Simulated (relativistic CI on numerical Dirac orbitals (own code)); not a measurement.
# Electric-dipole transitions in Md⁴³⁺

Method of calculation: Dirac-Coulomb-Breit CI, separate exchange-only KLI orbitals for each configuration, QED by a radiative potential, unscaled Slater integrals (own radial code, finite nucleus).

CI space (outside the closed core [Ar] 3d10): 4s2 4p6 4d10 4f12, 4s2 4p6 4d9 4f13, 4s2 4p6 4d10 4f11 5s, 4s2 4p6 4d8 4f14, 4s2 4p6 4d10 4f10 5s2, 4s2 4p6 4d10 4f11 5p, 4s2 4p5 4d10 4f13, 4s2 4p6 4d10 4f10 5s 5p, 4s2 4p6 4d9 4f12 5s, 4s2 4p4 4d10 4f14, 4s 4p6 4d10 4f13, 4s2 4p6 4d8 4f13 5s, 4s2 4p6 4d10 4f11 5f, 4s2 4p6 4d10 4f11 6p, 4p6 4d10 4f14, 4s 4p6 4d9 4f14. Levels of other configurations are missing.

| λ vac (Å) | Lower | Upper | A (s⁻¹) | gf | Branching (%) |
| --- | --- | --- | --- | --- | --- |
| 25.145 | 4s2 4p6 4d10 4f12 3H_4 [11] | 4s2 4p6 4d9 4f13 3G°_3 [196] | 6.89e+12 | 4.57e+00 | 92.5 |
| 25.440 | 4s2 4p6 4d10 4f12 1I_6 [9] | 4s2 4p6 4d9 4f13 1H°_5 [194] | 6.65e+12 | 7.10e+00 | 90.9 |
| 25.495 | 4s2 4p6 4d10 4f12 1G_4 [6] | 4s2 4p6 4d9 4f13 3D°_3 [191] | 2.80e+12 | 1.91e+00 | 51.3 |
| 25.527 | 4s2 4p6 4d10 4f12 3F_3 [7] | 4s2 4p6 4d9 4f13 3D°_3 [191] | 1.66e+12 | 1.13e+00 | 30.4 |
| 25.587 | 4s2 4p6 4d10 4f12 3H_5 [5] | 4s2 4p6 4d9 4f13 3G°_4 [190] | 4.00e+12 | 3.53e+00 | 70.1 |
| 25.614 | 4s2 4p6 4d10 4f12 3P_2 [8] | 4s2 4p6 4d9 4f13 3P°_2 [192] | 1.84e+12 | 9.03e-01 | 36.5 |
| 25.705 | 4s2 4p6 4d10 4f12 1G_4 [6] | 4s2 4p6 4d9 4f13 3G°_4 [190] | 1.27e+12 | 1.13e+00 | 22.2 |
| 26.098 | 4s2 4p6 4d10 4f12 1D_2 [12] | 4s2 4p6 4d9 4f13 3F°_2 [195] | 3.85e+12 | 1.96e+00 | 98.8 |
| 26.188 | 4s2 4p6 4d10 4f12 3H_4 [11] | 4s2 4p6 4d9 4f13 3H°_4 [193] | 1.60e+12 | 1.48e+00 | 94.9 |
| 27.288 | 4s2 4p6 4d10 4f12 3H_6 [1] | 4s2 4p6 4d9 4f13 3H°_5 [163] | 3.84e+11 | 4.71e-01 | 14.1 |
| 28.258 | 4s2 4p6 4d10 4f12 1D_2 [3] | 4s2 4p6 4d9 4f13 1P°_1 [151] | 1.90e+12 | 6.81e-01 | 52.1 |
| 28.311 | 4s2 4p6 4d10 4f12 3H_6 [1] | 4s2 4p6 4d9 4f13 3G°_5 [141] | 5.05e+12 | 6.68e+00 | 95.6 |
| 28.365 | 4s2 4p6 4d10 4f12 3F_4 [2] | 4s2 4p6 4d9 4f13 3D°_3 [142] | 3.47e+12 | 2.93e+00 | 82.5 |
| 28.548 | 4s2 4p6 4d10 4f12 3H_5 [5] | 4s2 4p6 4d9 4f13 3H°_5 [163] | 8.22e+11 | 1.10e+00 | 30.3 |
| 28.717 | 4s2 4p6 4d10 4f12 3F_3 [7] | 4s2 4p6 4d9 4f13 3D°_2 [165] | 2.26e+12 | 1.40e+00 | 64.1 |
| 28.730 | 4s2 4p6 4d10 4f12 3P_2 [8] | 4s2 4p6 4d9 4f13 3D°_1 [179] | 2.39e+12 | 8.89e-01 | 62.7 |
| 28.871 | 4s2 4p6 4d10 4f12 1G_4 [6] | 4s2 4p6 4d9 4f13 3F°_3 [160] | 2.07e+12 | 1.81e+00 | 55.4 |
| 28.912 | 4s2 4p6 4d10 4f12 3F_3 [7] | 4s2 4p6 4d9 4f13 3F°_3 [160] | 1.22e+12 | 1.07e+00 | 32.7 |
| 28.928 | 4s2 4p6 4d10 4f12 3H_5 [5] | 4s2 4p6 4d9 4f13 3G°_4 [152] | 2.09e+12 | 2.36e+00 | 64.7 |
| 29.079 | 4s2 4p6 4d10 4f12 1G_4 [6] | 4s2 4p6 4d9 4f13 3G°_4 [152] | 9.12e+11 | 1.04e+00 | 28.3 |
| 29.263 | 4s2 4p6 4d10 4f12 1I_6 [9] | 4s2 4p6 4d9 4f13 3H°_5 [163] | 1.46e+12 | 2.06e+00 | 53.7 |
| 29.363 | 4s2 4p6 4d10 4f12 1D_2 [3] | 4s2 4p6 4d9 4f13 1D°_2 [125] | 2.87e+12 | 1.85e+00 | 97.4 |
| 29.517 | 4s2 4p6 4d10 4f12 3F_4 [2] | 4s2 4p6 4d9 4f13 3F°_4 [111] | 2.09e+12 | 2.45e+00 | 96.1 |
| 29.560 | 4s2 4p6 4d10 4f12 3H_6 [1] | 4s2 4p6 4d9 4f13 3H°_6 [108] | 8.97e+11 | 1.53e+00 | 93.0 |
| 51.698 | 4s2 4p6 4d10 4f11 5s 5I°_8 [14] | 4s2 4p6 4d10 4f11 5p 5I_8 [200] | 7.21e+11 | 4.91e+00 | 62.1 |
| 52.097 | 4s2 4p6 4d10 4f11 5s 5I°_8 [14] | 4s2 4p6 4d10 4f11 5p 5K_9 [198] | 1.20e+12 | 9.25e+00 | 100.0 |
| 52.250 | 4s2 4p6 4d10 4f11 5s 3I°_7 [15] | 4s2 4p6 4d10 4f11 5p 5I_8 [200] | 4.39e+11 | 3.06e+00 | 37.8 |
| 52.296 | 4s2 4p6 4d10 4f11 5s 3I°_7 [15] | 4s2 4p6 4d10 4f11 5p 3H_6 [199] | 1.01e+12 | 5.40e+00 | 97.1 |
| 139.03 | 4s2 4p6 4d10 4f11 5s 5I°_8 [14] | 4s2 4p6 4d10 4f11 5p 5H_7 [96] | 4.12e+10 | 1.79e+00 | 72.7 |
| 140.57 | 4s2 4p6 4d10 4f11 5s 3I°_7 [15] | 4s2 4p6 4d10 4f11 5p 3K_8 [97] | 3.77e+10 | 1.90e+00 | 61.2 |

Terms are leading LS components. Brackets give the number of a level in order of energy, since labels repeat. The list gives strong lines, with weight on those to low levels, without lines whose two gauges differ by over a factor of 2.5, among the lowest 200 of 2843 levels, so that lines to higher ones, which can be the strongest, are missing. Levels whose partners in the same complex of configurations lie outside the list can be far off, and so can their lines. Rates are taken at the computed energies, electric ones in the length gauge.

At this charge energies of transitions that change n are usually good to better than 1 %, and those within a shell (Δn = 0) to a few per cent.

**Question.** From the table, what is the radiative lifetime of 4s2 4p6 4d9 4f13 3H°_5?

**Answer.** The listed rates from this level add up to about 2.66e+12 s⁻¹, 98 % of its decay; with all channels τ = 3.69e-13 s.

LS names give the leading component of a level, which can be under half, so a name can repeat, a term be missing and a line seem to break the LS rules.

Run time: the run behind this took 3.7 s of wall time on one thread (processor not recorded).
